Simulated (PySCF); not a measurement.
C2H10BP, neutral, multiplicity 1. Atoms are numbered in the order given.

```xyz
14

B     -0.5925     0.4659     0.0000
H     -0.4377     1.6874     0.0000
C     -1.2165    -0.1181     1.3754
H     -2.2718     0.2042     1.4331
H     -0.7294     0.2495     2.2955
H     -1.2275    -1.2224     1.4195
C     -1.2165    -0.1181    -1.3754
H     -2.2718     0.2042    -1.4331
H     -1.2275    -1.2224    -1.4195
H     -0.7294     0.2495    -2.2955
P      1.3607    -0.0342     0.0000
H      2.1494     0.4262    -1.0841
H      1.7464    -1.4019     0.0000
H      2.1494     0.4262     1.0841
```

The structure is a stationary point at B3LYP-D3(BJ)/def2-SVP. The structure was generated by enumeration; whether it is a known compound was not checked.

Calculation: PySCF 2.14.0 with B3LYP-D3(BJ)/def2-SVP.

Frequencies are harmonic and unscaled.

Computed vibrational spectrum:
```tsv
mode	ν (cm⁻¹)	IR (km/mol)	moving atoms (share of kinetic energy)
1	152	2.0	H 65 %, C 25 %
2	167	1.3	H 75 %, C 17 %
3	171	2.0	H 67 %, C 14 %, P 11 %, B 9 %
4	204	0.0	H 98 %
5	236	0.3	H 76 %, C 12 %, P 11 %
6	283	1.2	H 50 %, C 30 %, B 15 %
7	378	1.3	B 39 %, H 28 %, P 22 %, C 11 %
8	501	10.8	H 67 %, B 21 %, P 9 %
9	513	0.6	H 76 %, P 17 %
10	751	3.9	C 44 %, H 40 %, B 15 %
11	762	0.0	H 90 %, C 10 %
12	797	0.5	H 74 %, C 23 %
13	875	4.3	H 74 %, C 14 %, B 9 %
14	967	0.0	H 55 %, B 24 %, C 21 %
15	989	263.6	H 77 %, B 12 %
16	1027	13.1	H 58 %, B 21 %, C 20 %
17	1077	15.1	H 76 %, B 15 %
18	1105	1.3	H 80 %, B 15 %
19	1122	7.5	H 97 %
20	1149	37.0	H 70 %, B 26 %
21	1314	18.3	H 74 %, C 23 %
22	1320	4.3	H 79 %, C 21 %
23	1446	0.5	H 95 %
24	1451	1.1	H 96 %
25	1459	4.6	H 96 %
26	1462	0.7	H 96 %
27	2392	107.3	H 92 %
28	2430	65.2	H 98 %
29	2458	54.2	H 97 %
30	2467	32.9	H 96 %
31	2998	34.6	H 97 %
32	3000	20.6	H 97 %
33	3067	4.1	H 91 %, C 9 %
34	3070	61.9	H 91 %, C 9 %
35	3075	28.3	H 91 %, C 9 %
36	3076	35.0	H 91 %, C 9 %
```
